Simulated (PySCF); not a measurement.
H2Se, triplet, at the geometry of the source list (a higher spin typed on purpose: for a closed-shell molecule this is an excited state). Base run: HF/6-311G** (PySCF).

Here is a job for PySCF.
```python
from pyscf import gto, scf

mol = gto.Mole()
mol.atom = '''
    Se   -0.00260000    0.66900000    0.00000000
    H    -1.03130000   -0.33780000    0.00000000
    H     1.03390000   -0.33120000   -0.00000000
'''
mol.basis = '6-311g**'
mol.spin = 2
mol.verbose = 3
mol.build()

mf = scf.UHF(mol)
mf.kernel()
```

Variants of this job, named by their change:

| change | ΔE vs base (kcal/mol) | <S^2> | SCF cycles | dipole (D) |
|---|---|---|---|---|
| base | 0.000 | 2.018 | 15 | 0.30 |
| charge = 0; multiplicity = 1 | -111.3 | 0.000 | 9 | 0.96 |
| charge = 0; multiplicity = 7 | 464.0 | 12.004 | 14 | 2.38 |
| charge = 0; multiplicity = 5 | 160.3 | 6.015 | 11 | 1.85 |
| charge = 1; multiplicity = 4 | 261.7 | 3.761 | 20 | - |
| charge = -1; multiplicity = 2; reference = restricted open-shell | -36.79 | 0.750 | 16 | - |
| charge = 2; multiplicity = 3 | 554.2 | 2.005 | 11 | - |
| charge = 0; multiplicity = 7; reference = restricted open-shell | 466.0 | 12.000 | 12 | 2.37 |
| charge = 1; multiplicity = 2 | 90.8 | 0.762 | 11 | - |
| reference = restricted open-shell | 3.40 | 2.000 | 12 | 0.31 |
| charge = -1; multiplicity = 2 | -38.80 | 0.762 | 15 | - |
| charge = 1; multiplicity = 2; reference = restricted open-shell | 93.7 | 0.750 | 9 | - |
| charge = 1; multiplicity = 4; reference = restricted open-shell | 265.4 | 3.750 | 13 | - |

Open shells are given as the SCF converged; they aren't shown to be the lowest states, and a large step between rows can be another state.

All states are at the same geometry, so the differences are vertical. Another spin state of an ion may lie lower. Anions depend strongly on diffuse functions, and one that lies above the neutral species isn't bound at this level. A row whose <S^2> is well above S(S+1) is a mixture of spin states.
